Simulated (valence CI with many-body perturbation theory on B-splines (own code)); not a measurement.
## Forbidden lines of Mc LXV

Computed by relativistic CI+MBPT: five valence electrons over a frozen Dirac-Fock core [Kr] 4d10, radial functions for each j: 7 s, 7 p, 7 d, 7 f, 4 g, 2 h, with the one-electron correlation potential Σ1 (screened to all orders), the two-electron term Σ2, the three-electron term Σ3, Breit, model QED; selected single and double excitations, second order for the rest, scaled by the run's own slope (own B-spline code, finite nucleus).

No measured spectrum was set against this ion. As an estimate, large intervals hold to a few tenths of a per cent, small ones and those within an open d or f shell to about a per cent. Among the levels kept, up to 970 cm⁻¹ of a level comes from second order outside the variational space, and about a tenth of that is noise between levels of different J, which matters for small intervals. Only levels of the ground parity were solved; by the run's estimate the other parity begins above the list, which can be wrong where configurations are misplaced. The start configuration was taken from a lighter ion of the sequence.

Lines 51 to 100 of 120 in falling wavelength, among levels below 2006800 cm⁻¹, chosen from the decays that carry over 1 % of a level's rate. Wavelengths and rates use the calculated energies. Electric multipoles are in the length gauge, E1 and E2 with the static RPA response of the core. S is in atomic units (e²a₀⁴ for E2 and M2, e²a₀⁶ for E3), for M1 in squared Bohr magnetons. Weak lines are less certain than strong ones. Lines between different terms over intervals too small for the method are left out, as are lines whose strength nearly cancels.

Levels are named by their leading jj configuration (3d3/2^4 stands for four electrons in 3d with j = 3/2), which in mixed levels can hold well under half, so a name can repeat and another be missing. Letters in brackets count levels of one name in rising energy.

```
λ vac (nm)                         Upper                       Lower  Type   A (s⁻¹)  S (a.u.)
     28.75   (4f5/2^3 4f7/2^2) J=7/2 [b]   (4f5/2^4 4f7/2) J=7/2 [b]    M1  1.68e+05  1.18e+00
     28.56   (4f5/2^3 4f7/2^2) J=9/2 [b]   (4f5/2^4 4f7/2) J=7/2 [b]    M1  2.06e+05  1.78e+00
     28.32  (4f5/2^3 4f7/2^2) J=13/2 [a]  (4f5/2^4 4f7/2) J=11/2 [a]    M1  4.52e+05  5.33e+00
     28.30   (4f5/2^3 4f7/2^2) J=5/2 [d]   (4f5/2^4 4f7/2) J=3/2 [b]    M1  7.77e+04  3.92e-01
     28.28   (4f5/2^3 4f7/2^2) J=5/2 [c]   (4f5/2^4 4f7/2) J=5/2 [b]    M1  1.24e+05  6.24e-01
     27.91  (4f5/2^3 4f7/2^2) J=11/2 [a]   (4f5/2^4 4f7/2) J=9/2 [a]    M1  8.57e+05  8.29e+00
     27.91     (4f5/2^4 4f7/2) J=7/2 [a]             (4f5/2^5) J=5/2    M1  1.61e+06  1.03e+01
     27.67   (4f5/2^3 4f7/2^2) J=9/2 [d]   (4f5/2^4 4f7/2) J=9/2 [b]    M1  6.93e+04  5.44e-01
     27.56  (4f5/2^3 4f7/2^2) J=11/2 [c]   (4f5/2^4 4f7/2) J=9/2 [b]    M1  3.37e+05  3.14e+00
     27.39   (4f5/2^3 4f7/2^2) J=9/2 [c]   (4f5/2^4 4f7/2) J=7/2 [b]    M1  4.79e+05  3.65e+00
     27.35  (4f5/2^3 4f7/2^2) J=15/2 [a]      (4f5/2^4 4f7/2) J=15/2    M1  1.25e+06  1.52e+01
     26.81     (4f5/2^4 4f7/2) J=5/2 [a]             (4f5/2^5) J=5/2    M1  1.37e+06  5.88e+00
     26.68   (4f5/2^3 4f7/2^2) J=3/2 [a]       (4f5/2^4 4f7/2) J=1/2    M1  1.12e+06  3.16e+00
     26.57   (4f5/2^3 4f7/2^2) J=5/2 [d]   (4f5/2^4 4f7/2) J=5/2 [b]    M1  9.25e+05  3.86e+00
     26.56   (4f5/2^3 4f7/2^2) J=1/2 [a]       (4f5/2^4 4f7/2) J=1/2    M1  3.11e+05  4.32e-01
     26.17     (4f5/2^4 4f7/2) J=3/2 [a]             (4f5/2^5) J=5/2    M1  8.34e+05  2.22e+00
     26.12  (4f5/2^3 4f7/2^2) J=17/2 [a]      (4f5/2^4 4f7/2) J=15/2    M1  9.69e+05  1.15e+01
     26.12   (4f5/2^3 4f7/2^2) J=5/2 [a]   (4f5/2^4 4f7/2) J=3/2 [a]    M1  8.74e+05  3.46e+00
     26.11  (4f5/2^3 4f7/2^2) J=13/2 [a]      (4f5/2^4 4f7/2) J=15/2    M1  1.79e+04  1.65e-01
     26.10  (4f5/2^3 4f7/2^2) J=15/2 [b]      (4f5/2^4 4f7/2) J=13/2    M1  6.44e+05  6.80e+00
     26.04   (4f5/2^3 4f7/2^2) J=7/2 [c]   (4f5/2^4 4f7/2) J=9/2 [b]    M1  3.66e+05  1.91e+00
     25.73   (4f5/2^3 4f7/2^2) J=9/2 [d]   (4f5/2^4 4f7/2) J=7/2 [b]    M1  1.83e+05  1.15e+00
     25.61   (4f5/2^3 4f7/2^2) J=9/2 [a]   (4f5/2^4 4f7/2) J=7/2 [a]    M1  2.61e+06  1.62e+01
     25.51   (4f5/2^3 4f7/2^2) J=5/2 [a]   (4f5/2^4 4f7/2) J=5/2 [a]    M1  1.09e+06  4.01e+00
     25.38   (4f5/2^3 4f7/2^2) J=7/2 [b]   (4f5/2^4 4f7/2) J=9/2 [a]    M1  8.07e+05  3.91e+00
     25.38  (4f5/2^3 4f7/2^2) J=13/2 [b]      (4f5/2^4 4f7/2) J=13/2    M1  1.73e+05  1.47e+00
     25.37  (4f5/2^3 4f7/2^2) J=11/2 [b]      (4f5/2^4 4f7/2) J=13/2    M1  7.40e+04  5.37e-01
     25.24   (4f5/2^3 4f7/2^2) J=9/2 [b]   (4f5/2^4 4f7/2) J=9/2 [a]    M1  5.30e+05  3.16e+00
     25.13   (4f5/2^3 4f7/2^2) J=3/2 [a]   (4f5/2^4 4f7/2) J=3/2 [a]    M1  6.55e+05  1.54e+00
     25.12   (4f5/2^3 4f7/2^2) J=9/2 [c]  (4f5/2^4 4f7/2) J=11/2 [a]    M1  2.28e+05  1.34e+00
     25.09   (4f5/2^3 4f7/2^2) J=5/2 [c]   (4f5/2^4 4f7/2) J=7/2 [b]    M1  1.67e+05  5.86e-01
     25.05   (4f5/2^3 4f7/2^2) J=7/2 [a]   (4f5/2^4 4f7/2) J=5/2 [a]    M1  1.54e+06  7.18e+00
     25.03   (4f5/2^3 4f7/2^2) J=1/2 [a]   (4f5/2^4 4f7/2) J=3/2 [a]    M1  1.76e+06  2.04e+00
     24.94  (4f5/2^3 4f7/2^2) J=13/2 [b]  (4f5/2^4 4f7/2) J=11/2 [a]    M1  2.75e+04  2.22e-01
     24.92  (4f5/2^3 4f7/2^2) J=11/2 [b]  (4f5/2^4 4f7/2) J=11/2 [a]    M1  3.80e+05  2.61e+00
     24.68         (4f5/2^4 4f7/2) J=1/2             (4f5/2^5) J=5/2    E2  2.24e+02  3.67e-04
     24.59   (4f5/2^3 4f7/2^2) J=5/2 [a]   (4f5/2^4 4f7/2) J=7/2 [a]    M1  9.63e+05  3.18e+00
     24.56   (4f5/2^3 4f7/2^2) J=3/2 [a]   (4f5/2^4 4f7/2) J=5/2 [a]    M1  1.73e+05  3.80e-01
     24.34  (4f5/2^3 4f7/2^2) J=13/2 [c]  (4f5/2^4 4f7/2) J=11/2 [a]    M1  3.72e+05  2.78e+00
     24.32   (4f5/2^3 4f7/2^2) J=9/2 [c]   (4f5/2^4 4f7/2) J=9/2 [a]    M1  1.77e+04  9.42e-02
     24.32   (4f5/2^3 4f7/2^2) J=7/2 [c]   (4f5/2^4 4f7/2) J=7/2 [b]    M1  3.41e+05  1.45e+00
     24.16   (4f5/2^3 4f7/2^2) J=7/2 [a]   (4f5/2^4 4f7/2) J=7/2 [a]    M1  5.93e+05  2.48e+00
     24.14  (4f5/2^3 4f7/2^2) J=11/2 [b]   (4f5/2^4 4f7/2) J=9/2 [a]    M1  5.09e+04  3.18e-01
     23.76      (4f5/2^3 4f7/2^2) J=19/2      (4f5/2^4 4f7/2) J=15/2    E2  5.89e+01  7.96e-04
     23.75   (4f5/2^3 4f7/2^2) J=5/2 [b]   (4f5/2^4 4f7/2) J=3/2 [a]    M1  4.15e+05  1.24e+00
     23.73   (4f5/2^3 4f7/2^2) J=5/2 [d]   (4f5/2^4 4f7/2) J=7/2 [b]    M1  5.69e+05  1.69e+00
     23.71   (4f5/2^3 4f7/2^2) J=9/2 [d]  (4f5/2^4 4f7/2) J=11/2 [a]    M1  4.72e+05  2.33e+00
     23.63  (4f5/2^3 4f7/2^2) J=11/2 [c]  (4f5/2^4 4f7/2) J=11/2 [a]    M1  8.02e+04  4.71e-01
     23.61     (4f5/2^4 4f7/2) J=9/2 [a]             (4f5/2^5) J=5/2    E2  1.40e+02  9.20e-04
     23.54   (4f5/2^3 4f7/2^2) J=3/2 [b]       (4f5/2^4 4f7/2) J=1/2    M1  1.43e+05  2.77e-01
```

The run behind this needed 4.2 min of wall time on one thread of Intel Xeon at 2.3 GHz. The host was shared with other jobs, which can slow a run.
